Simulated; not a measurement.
Reaction (substitution at a C–O bond): `C[O][Sc]([NH2])[NH2]` + `CC[TeH]` → `CC[Te]C` + `[NH2][Sc]([NH2])[OH]`

Isolated molecules relaxed with PBE0-D4/def2-TZVP; ΔE leaves out vibrations. CBS: MP2 limit from def2 TZ/QZ plus the TZ coupled-cluster correction, frozen cores. DFT in def2-TZVPP. HSE06 is defined as in plane-wave codes. Elements past krypton have def2 core potentials. For Sc, Te outer-core shells are correlated without core-valence functions, which leaves a few kJ/mol of doubt a bond. Scalar relativity is left out up to krypton. One conformer a species, not always the lowest.

| level | ΔE (kJ/mol) | difference from CCSD(T)/CBS |
| --- | --- | --- |
| revPBE-D4 | -55.8 | 8.0 |
| r2SCAN-D4 | -54.5 | 9.3 |
| PBE0-D4 | -54.8 | 9.0 |
| CAM-B3LYP-D4 | -49.4 | 14.4 |
| ωB97M-V | -57.3 | 6.5 |
| revPBE | -52.3 | 11.5 |
| BLYP | -47.6 | 16.2 |
| r2SCAN0 | -54.7 | 9.1 |
| HSE06 | -52.9 | 10.9 |
| CAM-B3LYP | -47.5 | 16.3 |
| LC-ωPBE | -53.8 | 10.0 |
| MP2/def2-SVP | -33.5 | 30.3 |
| SCS-MP2/def2-TZVPP | -60.7 | 3.1 |
| CCSD(T)/def2-TZVPP | -57.0 | 6.8 |
| HF/CBS(def2) | -42.1 | 21.7 |
| CCSD/CBS(def2) | -62.0 | 1.8 |
| CCSD(T)/CBS | -63.8 | 0 |

Largest T1 diagnostic among the species: 0.015.

In def2-TZVPP, CCSD(T) changes the Hartree–Fock value by −14.9 kJ/mol (the triples alone add −1.8 kJ/mol) and MP2 changes it by −25.5 kJ/mol. At CCSD(T), def2-SVP lies +39.7 kJ/mol from the extrapolated value and def2-TZVPP +6.8 kJ/mol.

CCSD(T)/CBS has its own doubt, a few kJ/mol and more with outer-core shells, so smaller differences from it don't rank the levels.

Wall times of runs on species here (9 to 12 atoms): revPBE-D4/def2-TZVPP single point (4 runs), 1.4 to 2.7 s each; CAM-B3LYP-D4/def2-TZVPP single point (4 runs), 2.3 to 4.8 s each; B97M-V/def2-TZVPP single point (4 runs), 6 to 13 s each; CCSD(T)/def2-TZVPP single point (4 runs), 86 s to 6.8 min each. They ran on 2 to 4 threads of AMD EPYC 7R43 or Arm Neoverse V2 (where recorded). Some hosts were shared, so the times are rough. The program was a development build.
